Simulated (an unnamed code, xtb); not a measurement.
**Isomers of C5H8OS in order of energy**

6 gas-phase structures of C5H8OS, from a drawn sample of its isomers (lower ones may exist). Each was relaxed with GFN2-xTB; where two conformers were screened, the lower at r2SCAN-D4/def2-SVP is listed:

A. `CO[C@@H]1CC=CS1`, a singlet
B. `O=C[C@@H]1CCCS1`, a singlet
C. `C[C@@H]1C=CSCO1`, a singlet
D. `C[C@@H]1CCC(=S)O1`, a singlet
E. `O=C[C@@H]1CCSC1`, a singlet
F. `CSC1=CCOC1`, a singlet

Q: Make a reasoned guess at their ranking by r2SCAN-D4/def2-SVP single-point energy.

A: Calculated order at r2SCAN-D4/def2-SVP: D (0.0), B (4.5), E (7.9), C (21.1), A (23.8), F (26.6) kcal/mol.

Energies above the lowest of each column, in kcal/mol; the last columns are at B3LYP/def2-SVP geometries and were run for some of them only (a dash: not run or not comparable):

| structure | GFN2-xTB | HF/STO-3G | r2SCAN-D4/def2-SVP | B3LYP/def2-SVP | CCSD(T)/def2-SVP + ΔMP2/def2-TZVPP |
| --- | --- | --- | --- | --- | --- |
| D | 0.0 | 0.0 | 0.0 | 0.0 | 0.0 |
| B | 14.6 | 3.6 | 4.5 | 4.6 | 1.0 |
| E | 16.9 | 2.4 | 7.9 | 7.3 | 3.3 |
| C | 20.7 | 13.2 | 21.1 | – | – |
| A | 20.5 | 15.0 | 23.8 | – | – |
| F | 25.5 | 13.5 | 26.6 | – | – |

Every level run on D puts it lowest or level with the lowest. Flexible structures stand in one conformer each, not always the lowest. Frequencies (GFN2-xTB) were run for B, D, E alone. ΔMP2 is the change of the MP2 energy from the smaller to the larger basis.

Over these structures GFN2-xTB departs from r2SCAN-D4/def2-SVP by 4.8 kcal/mol on average once a common shift is removed. The r2SCAN-D4/def2-SVP energy: about 1.6 s on a shared host (unnamed code).

Hardware for the timed runs behind this: 4 threads of Arm Neoverse V2. The machines were shared, and the unnamed code was a development build.
